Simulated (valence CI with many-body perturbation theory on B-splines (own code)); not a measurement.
# Sensitivity of CI+MBPT for Os3+

Computed by relativistic CI+MBPT: five valence electrons over a frozen Dirac-Fock core [Xe] 4f14, radial functions for each j: 6 s, 6 p, 5 d, 5 f, 1 g, with the one-electron correlation potential Σ1 (screened to all orders), the two-electron term Σ2, the three-electron term Σ3, Breit, model QED; selected single and double excitations, second order for the rest, scaled by the run's own slope (own B-spline code, finite nucleus).

No measured spectrum was set against this ion. As an estimate, terms of the open shell hold to 2 to 4 % of their energy, and close levels can change places; different configurations can be misplaced against each other by 1,000 to 8,000 cm⁻¹. Among the levels kept, up to 1100 cm⁻¹ of a level comes from second order outside the variational space, and about a tenth of that is noise between levels of different J, which matters for small intervals. Only levels of the ground parity were solved; by the run's estimate the other parity begins above the list, which can be wrong where configurations are misplaced.

The reference run has the lowest level 5d5 6S_5/2 and an ionisation energy of 41.4812 eV. Its largest variational space holds 10000 state functions.

Names give the largest LS component (configuration and term), which can be under half, so a name can repeat, a term be missing and a line seem to break the LS rules; names also repeat where a configuration has a term twice. Letters in brackets count levels of one name in rising energy.

Changed runs:
A. correlating orbitals by l 3 3 3 3 1 → 4 4 0 0 0
B. scale of Σ1 1 → 0
C. three-electron term on → off
D. start configuration 5d5 → 6d5 (bad on purpose)

Excitation energies of the reference run in cm⁻¹, and shifts in cm⁻¹:

```tsv
Level	Reference	A	B	C
5d5 4G_5/2 [a]	16854	+2636	+257	+65
5d5 4G_7/2	20803	+2333	-281	+48
5d5 4D_3/2 [a]	21407	+2578	-270	-16
5d5 4G_5/2 [b]	21874	+2300	-453	+27
5d5 4G_11/2	21936	+2266	-400	+108
5d5 4G_9/2	22540	+2211	-515	+69
5d5 4P_1/2	23680	+2553	-519	-70
5d5 4D_7/2	26595	+2487	-750	-65
5d5 4D_5/2	28362	+2893	-703	-96
5d5 4D_1/2	29544	+2522	-1077	-102
5d5 4D_3/2 [b]	30745	+2715	-1093	-95
5d5 2I_11/2	31526	+3050	-690	+235
Ionisation energy (eV)	41.4812	+0.1025	-1.1121	+0.0216
```

Run D: It gave no result: the start configuration must fill the lowest shells above the core. The program said: "6d is not the lowest shell of its kind above the core".

Timing: 4 of the runs behind this took 77 s to 2.6 min of wall time each, on one thread of AMD EPYC 7R43 (Zen 3). The hosts were shared, so the times are rough.
